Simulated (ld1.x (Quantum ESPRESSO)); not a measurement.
## LDA (PZ) PAW dataset for neptunium, fully relativistic all-electron reference.

| Item | Value |
| --- | --- |
| Element | Np (Z = 93) |
| Generator | ld1.x (Quantum ESPRESSO) 7.5 |
| Type | PAW |
| Functional | LDA (PZ) |
| Relativity | fully relativistic |
| Frozen core | [Xe] 4f14 5d10 |
| Valence charge | 15 |
| Reference configuration | 5f5 6s2 6p6 6d0 7s2 7p0 |
| Partial waves | 6s (bound): rcut 2.12, rcutus 2.28 bohr; 7s (bound): rcut 2.12, rcutus 2.28 bohr; 6p (bound): rcut 2.62, rcutus 3.02 bohr; 7p (bound, empty): rcut 2.62, rcutus 3.02 bohr; 6d (bound, empty): rcut 2.86, rcutus 3.22 bohr; 6d channel at 0.55 Ry: rcut 2.86, rcutus 3.22 bohr; 5f (bound): rcut 1.58, rcutus 1.92 bohr; 5f channel at 0.25 Ry: rcut 1.58, rcutus 1.92 bohr |
| Local potential | all-electron potential smoothed inside 1.78 bohr (lloc = -2) |
| Core correction | Bessel-smoothed model core inside 2.00 bohr |
| Augmentation charge | BESSEL, radius 1.44 bohr |

Open shells are filled in proportion to 2j + 1 (rel_dist='average').

Poles of the logarithmic derivatives, all-electron (AE) and pseudo (PS). s: poles at -3.5, 1.3 (AE) and -3.5, 1.2, 3.9 (PS) Ry. p1/2: poles at -2.1, 2.1 (AE) and -4.4, -4.4, -2.1, 2.0 (PS) Ry. p3/2: poles at -1.3, 2.8 (AE) and -1.3, 2.7 (PS) Ry. d3/2: poles at 0.4, 4.6 (AE) and 0.4, 4.7 (PS) Ry. d5/2: poles at 0.5, 4.8 (AE) and 0.5, 4.3 (PS) Ry. f5/2: poles at -0.1, 2.9 (AE) and -0.1, 2.9 (PS) Ry. f7/2: poles at -0.0, 2.9 (AE) and -0.0, 2.9 (PS) Ry. Test radius 3.49 bohr.

- Configuration tests: test run stopped at test 1 of 7 (negative rho)

The ghost test of this file was not conclusive.

Cost: the run behind this needed 4.9 s on one thread (processor not recorded).
